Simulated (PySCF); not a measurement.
A side-by-side comparison of computed properties.

First species: C₅H₆FNO.
Atom-mapped SMILES: `[CH3:1][C:2](=[O:3])/[N:4]=[CH:5]/[CH:6]=[CH:7]\[F:8]` (hydrogens: H9, H10, H11 on C1; H12 on C5; H13 on C6; H14 on C7)

Second species: C5H11O2PSi.
Z-matrix (Å and degrees, GFN2-xTB geometry), rows numbered from 1:
```
C 
C   1  1.3286
O   2  1.3652  1  126.23
C   3  1.4096  2  118.05  1     0.50
Si  2  1.9024  1  125.45  3   179.34
P   5  2.2439  2  110.79  1  -166.94
C   5  1.9148  2  118.46  1    51.65
C   7  1.5244  5   83.58  2  -111.98
O   8  1.4270  7  101.12  5     1.31
H   1  1.0769  2  124.20  3    -0.37
H   1  1.0735  2  119.27  3  -179.64
H   4  1.0887  3  106.12  2  -179.51
H   4  1.0944  3  111.11  2    61.44
H   4  1.0944  3  111.07  2   -60.55
H   6  1.3815  5   93.48  2   -52.95
H   6  1.3815  5   93.24  2    39.90
H   7  1.0839  5  117.22  2   134.69
H   7  1.0839  5  117.45  2     1.26
H   8  1.0900  7  113.85  5  -115.25
H   8  1.0905  7  114.18  5   118.01
```

Levels: PBE0/pcSseg-1 for dipole moment, HOMO energy, LUMO energy and HOMO–LUMO gap; GFN2-xTB for rotational constant A and rotational constant C. Geometries: GFN2-xTB. All species are isolated and taken at one optimised geometry, non-relativistic unless stated; the electronic structure was computed with PySCF and density fitting.

Dipoles, sizes and rotational constants follow the conformer. The torsions of the flexible species, by atom-mapped SMILES:
- `[CH3:1][C:2](=[O:3])/[N:4]=[CH:5]/[CH:6]=[CH:7]\[F:8]`: C1–C2–N4–C5 104°, N4–C5–C6–C7 179°
- `[CH2:1]=[C:2]([O:3][CH3:4])[Si@:5]1([PH2:6])[CH2:7][CH2:8][O:9]1`: C1–C2–O3–C4 1°, C1–C2–Si5–P6 -167°, H–P6–Si5–C2 -53°, H–P6–Si5–C2 40°

| property | column X | column Y |
| --- | --- | --- |
| dipole moment | 3.02 D | 4.26 D |
| HOMO energy | -6.95 eV | -7.24 eV |
| LUMO energy | -0.56 eV | -1.86 eV |
| HOMO–LUMO gap | 6.39 eV | 5.38 eV |
| rotational constant A | 1.548 GHz | 5.874 GHz |
| rotational constant C | 0.640 GHz | 0.778 GHz |

(1) Which column belongs to which species?

(2) How does each property change from the first species to the second?

## Answers

(1) Column X is the second species and column Y the first. The first has 14 atoms and 60 electrons, the second 20 and 86.

(2) dipole moment -1.24 D; HOMO energy +0.29 eV; LUMO energy +1.30 eV; HOMO–LUMO gap +1.01 eV; rotational constant A -4.326 GHz; rotational constant C -0.138 GHz.

On the first: The dipole matches unit charges of opposite sign 0.89 Å apart (1 e·Å = 4.8032 D).

On the second: In atomic units the dipole is 1.19 e·bohr (1 au = 2.5417 D).

Of two timed runs behind this (PBE0/pcSseg-1 NMR shielding; inputs of 14 to 20 atoms), the shorter took 25 s of wall time and the longer 79 s, on one thread of Arm Neoverse V1 or Intel Xeon Platinum 8259CL. The hosts were shared with other jobs, which can slow a run.
